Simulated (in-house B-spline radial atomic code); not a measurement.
Whole-atom quantities along the 25-electron series, configuration [Ar] 3d7. Computed with a radial B-spline atomic code at the basis-set limit: non-relativistic Hartree-Fock, average of the configuration, point nuclei.

This level leaves out relativity, spin-orbit splitting included, which matters for heavy ions.

```json
{"ion": "Re50+", "Z": "75", "E/Z² (Eh)": "-2.4451", "Σ<r²> (bohr²)": "0.6603", "n(0)/Z³ (bohr⁻³)": "0.71394", "Lamb diamagnetic shielding (ppm)": "6991.43", "repulsion over attraction": "0.068822"}
{"ion": "Os51+", "Z": "76", "E/Z² (Eh)": "-2.4499", "Σ<r²> (bohr²)": "0.63978", "n(0)/Z³ (bohr⁻³)": "0.71426", "Lamb diamagnetic shielding (ppm)": "7092.03", "repulsion over attraction": "0.067981"}
{"ion": "Ir52+", "Z": "77", "E/Z² (Eh)": "-2.4545", "Σ<r²> (bohr²)": "0.62021", "n(0)/Z³ (bohr⁻³)": "0.71456", "Lamb diamagnetic shielding (ppm)": "7192.63", "repulsion over attraction": "0.067159"}
{"ion": "Pt53+", "Z": "78", "E/Z² (Eh)": "-2.459", "Σ<r²> (bohr²)": "0.60152", "n(0)/Z³ (bohr⁻³)": "0.71486", "Lamb diamagnetic shielding (ppm)": "7293.23", "repulsion over attraction": "0.066357"}
{"ion": "Au54+", "Z": "79", "E/Z² (Eh)": "-2.4635", "Σ<r²> (bohr²)": "0.58367", "n(0)/Z³ (bohr⁻³)": "0.71515", "Lamb diamagnetic shielding (ppm)": "7393.83", "repulsion over attraction": "0.065574"}
{"ion": "Hg55+", "Z": "80", "E/Z² (Eh)": "?", "Σ<r²> (bohr²)": "?", "n(0)/Z³ (bohr⁻³)": "?", "Lamb diamagnetic shielding (ppm)": "?", "repulsion over attraction": "?"}
{"ion": "Tl56+", "Z": "81", "E/Z² (Eh)": "-2.472", "Σ<r²> (bohr²)": "0.55029", "n(0)/Z³ (bohr⁻³)": "0.71571", "Lamb diamagnetic shielding (ppm)": "7595.03", "repulsion over attraction": "0.06406"}
{"ion": "Pb57+", "Z": "82", "E/Z² (Eh)": "-2.4762", "Σ<r²> (bohr²)": "0.53467", "n(0)/Z³ (bohr⁻³)": "0.71598", "Lamb diamagnetic shielding (ppm)": "7695.63", "repulsion over attraction": "0.063329"}
{"ion": "Bi58+", "Z": "83", "E/Z² (Eh)": "?", "Σ<r²> (bohr²)": "?", "n(0)/Z³ (bohr⁻³)": "?", "Lamb diamagnetic shielding (ppm)": "?", "repulsion over attraction": "?"}
{"ion": "Po59+", "Z": "84", "E/Z² (Eh)": "-2.4841", "Σ<r²> (bohr²)": "0.50536", "n(0)/Z³ (bohr⁻³)": "0.7165", "Lamb diamagnetic shielding (ppm)": "7896.83", "repulsion over attraction": "0.061914"}
{"ion": "At60+", "Z": "85", "E/Z² (Eh)": "-2.488", "Σ<r²> (bohr²)": "0.4916", "n(0)/Z³ (bohr⁻³)": "0.71676", "Lamb diamagnetic shielding (ppm)": "7997.43", "repulsion over attraction": "0.06123"}
{"ion": "Rn61+", "Z": "86", "E/Z² (Eh)": "-2.4918", "Σ<r²> (bohr²)": "0.4784", "n(0)/Z³ (bohr⁻³)": "0.717", "Lamb diamagnetic shielding (ppm)": "8098.02", "repulsion over attraction": "0.060561"}
{"ion": "Fr62+", "Z": "87", "E/Z² (Eh)": "-2.4955", "Σ<r²> (bohr²)": "0.46573", "n(0)/Z³ (bohr⁻³)": "0.71725", "Lamb diamagnetic shielding (ppm)": "8198.62", "repulsion over attraction": "0.059906"}
{"ion": "Ra63+", "Z": "88", "E/Z² (Eh)": "-2.4991", "Σ<r²> (bohr²)": "0.45355", "n(0)/Z³ (bohr⁻³)": "0.71749", "Lamb diamagnetic shielding (ppm)": "8299.22", "repulsion over attraction": "0.059265"}
{"ion": "Ac64+", "Z": "89", "E/Z² (Eh)": "-2.5026", "Σ<r²> (bohr²)": "0.44185", "n(0)/Z³ (bohr⁻³)": "0.71772", "Lamb diamagnetic shielding (ppm)": "8399.81", "repulsion over attraction": "0.058637"}
{"ion": "Th65+", "Z": "90", "E/Z² (Eh)": "?", "Σ<r²> (bohr²)": "?", "n(0)/Z³ (bohr⁻³)": "?", "Lamb diamagnetic shielding (ppm)": "?", "repulsion over attraction": "?"}
{"ion": "Pa66+", "Z": "91", "E/Z² (Eh)": "-2.5095", "Σ<r²> (bohr²)": "0.41977", "n(0)/Z³ (bohr⁻³)": "0.71817", "Lamb diamagnetic shielding (ppm)": "8601", "repulsion over attraction": "0.057421"}
{"ion": "U67+", "Z": "92", "E/Z² (Eh)": "-2.5128", "Σ<r²> (bohr²)": "0.40935", "n(0)/Z³ (bohr⁻³)": "0.71839", "Lamb diamagnetic shielding (ppm)": "8701.6", "repulsion over attraction": "0.056831"}
{"ion": "Np68+", "Z": "93", "E/Z² (Eh)": "-2.5161", "Σ<r²> (bohr²)": "0.39931", "n(0)/Z³ (bohr⁻³)": "0.7186", "Lamb diamagnetic shielding (ppm)": "8802.19", "repulsion over attraction": "0.056253"}
{"ion": "Pu69+", "Z": "94", "E/Z² (Eh)": "-2.5193", "Σ<r²> (bohr²)": "0.38964", "n(0)/Z³ (bohr⁻³)": "0.71881", "Lamb diamagnetic shielding (ppm)": "8902.79", "repulsion over attraction": "0.055686"}
{"ion": "Am70+", "Z": "95", "E/Z² (Eh)": "-2.5224", "Σ<r²> (bohr²)": "0.38031", "n(0)/Z³ (bohr⁻³)": "0.71902", "Lamb diamagnetic shielding (ppm)": "9003.38", "repulsion over attraction": "0.055131"}
{"ion": "Cm71+", "Z": "96", "E/Z² (Eh)": "-2.5255", "Σ<r²> (bohr²)": "0.37132", "n(0)/Z³ (bohr⁻³)": "0.71922", "Lamb diamagnetic shielding (ppm)": "9103.97", "repulsion over attraction": "0.054587"}
{"ion": "Bk72+", "Z": "97", "E/Z² (Eh)": "-2.5285", "Σ<r²> (bohr²)": "0.36264", "n(0)/Z³ (bohr⁻³)": "0.71942", "Lamb diamagnetic shielding (ppm)": "9204.57", "repulsion over attraction": "0.054053"}
{"ion": "Cf73+", "Z": "98", "E/Z² (Eh)": "-2.5314", "Σ<r²> (bohr²)": "0.35427", "n(0)/Z³ (bohr⁻³)": "0.71961", "Lamb diamagnetic shielding (ppm)": "9305.16", "repulsion over attraction": "0.05353"}
```

Task: Fill in the row of Hg55+.

Result: E/Z² (Eh): -2.4678; Σ<r²> (bohr²): 0.56661; n(0)/Z³ (bohr⁻³): 0.71543; Lamb diamagnetic shielding (ppm): 7494.43; repulsion over attraction: 0.064808.

Task: Fill in the row of Bi58+.

Result: E/Z² (Eh): -2.4802; Σ<r²> (bohr²): 0.5197; n(0)/Z³ (bohr⁻³): 0.71624; Lamb diamagnetic shielding (ppm): 7796.23; repulsion over attraction: 0.062614.

Task: Fill in the row of Th65+.

Result: E/Z² (Eh): -2.5061; Σ<r²> (bohr²): 0.4306; n(0)/Z³ (bohr⁻³): 0.71795; Lamb diamagnetic shielding (ppm): 8500.41; repulsion over attraction: 0.058023.

Task: With what power of Z does the column «Σ<r²> (bohr²)» change over this range?

Result: A fit of the logarithm of its size against log Z from Z = 75 to 98 has slope -2.33. Unscreened non-relativistic hydrogenic orbitals would give -2.

Timing: 24 timed runs behind this took 0.03 to 0.12 s of wall time each (median 0.05 s), on one thread (processor not recorded).
